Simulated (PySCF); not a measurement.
Field gradients from PBE0/pcSseg-1 densities (PySCF, non-relativistic) at PBE0-D3(BJ)/def2-SVP geometries, isolated species, one conformer each; χzz is the principal value of largest magnitude, with Q(14N) = 0.02044 b. The small basis limits the accuracy of the gradients.

Problem. These 14N couplings (χzz in MHz, η) are listed in rising order: (-5.842, 0.22); (-5.447, 0.15); (-4.680, 0.32); (-4.473, 0.43). Assign them to: the nitrogen bonded to 2 C and Ga of `C1CC[N]([Ga]2[CH2]CC[CH2]2)C1`; the silicon-bound nitrogen of `N[SiH2]O`; the nitrogen bonded to 2 C and Ge of `C[N](C)[GeH]1[CH2]C=C[CH2]1`; the aniline-type nitrogen of `Nc1cccs1`.

Solution. -5.842 MHz, η 0.22: the nitrogen bonded to 2 C and Ge of `C[N](C)[GeH]1[CH2]C=C[CH2]1`; -5.447 MHz, η 0.15: the aniline-type nitrogen of `Nc1cccs1`; -4.680 MHz, η 0.32: the silicon-bound nitrogen of `N[SiH2]O`; -4.473 MHz, η 0.43: the nitrogen bonded to 2 C and Ga of `C1CC[N]([Ga]2[CH2]CC[CH2]2)C1`.

All sites together:

```
nucleus                                                                site  Vzz (au)     η  χzz (MHz)
    14N  the nitrogen bonded to 2 C and Ga of C1CC[N]([Ga]2[CH2]CC[CH2]2)C1    -0.931  0.43     -4.473
    14N                              the silicon-bound nitrogen of N[SiH2]O    -0.974  0.32     -4.680
    14N    the nitrogen bonded to 2 C and Ge of C[N](C)[GeH]1[CH2]C=C[CH2]1    -1.216  0.22     -5.842
    14N                               the aniline-type nitrogen of Nc1cccs1    -1.134  0.15     -5.447
```

Time and hardware: 4 timed runs behind this (PBE0/pcSseg-1 NMR shielding; inputs of 8 to 26 atoms) needed 3.6 to 99 s of wall time each, on one thread of Arm Neoverse V1 or Intel Xeon at 2.7 GHz (where recorded). Some hosts were shared with other jobs.
